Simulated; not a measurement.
Reaction (formal exchange of groups at a B–C bond): `BC(O)(F)Cl` + `FCC(F)Br` → `BCC(F)Br` + `OC(F)(F)Cl`

Isolated molecules relaxed with PBE0-D4/def2-TZVP; ΔE leaves out vibrations. CBS: MP2 limit from def2 TZ/QZ plus the TZ coupled-cluster correction, frozen cores. DFT in def2-TZVPP. B3LYP here is the variant with VWN-RPA as its local correlation; programs differ in this. For Br outer-core shells are correlated without core-valence functions, which leaves a few kJ/mol of doubt a bond. Scalar relativity is left out up to krypton. Each species was taken in one conformer, which may not be the lowest. Close contacts that the SMILES don't draw, and that count in the energies: O···B 1.81 Å in `BC(O)(F)Cl`.

CCSD(T)/CBS gives -0.82 eV.

Task: Another level gave -0.72 eV. Which?
A. B3LYP-D4/def2-TZVPP
B. PBE-D4/def2-TZVPP
C. ωB97X-V/def2-TZVPP
D. HF/def2-TZVPP

Result: B. PBE-D4 -0.72, HF/def2-TZVPP -1.14, ωB97X-V -0.85, B3LYP-D4 -0.80 eV.

Largest T1 diagnostic among the species: 0.013.

From PBE to PBE0 (25 % exact exchange), in def2-TZVPP and without D4, ΔE moves by −0.12 eV. In def2-TZVPP, CCSD(T) changes the Hartree–Fock value by +0.32 eV (the triples alone add +0.05 eV) and MP2 changes it by +0.30 eV.

CCSD(T)/CBS has its own doubt, a few kJ/mol and more with outer-core shells, so smaller differences from it don't rank the levels.

Wall times of runs on species here (6 to 10 atoms): PBE-D4/def2-TZVPP single point (4 runs), 1.6 to 3.3 s each on 2 to 4 threads; PBE0-D4/def2-TZVP vibrational analysis (2 runs), 90 s to 2.6 min each on 2 threads. They ran on various AMD EPYC and Arm Neoverse processors. The hosts were shared with other jobs. The program was a development build.
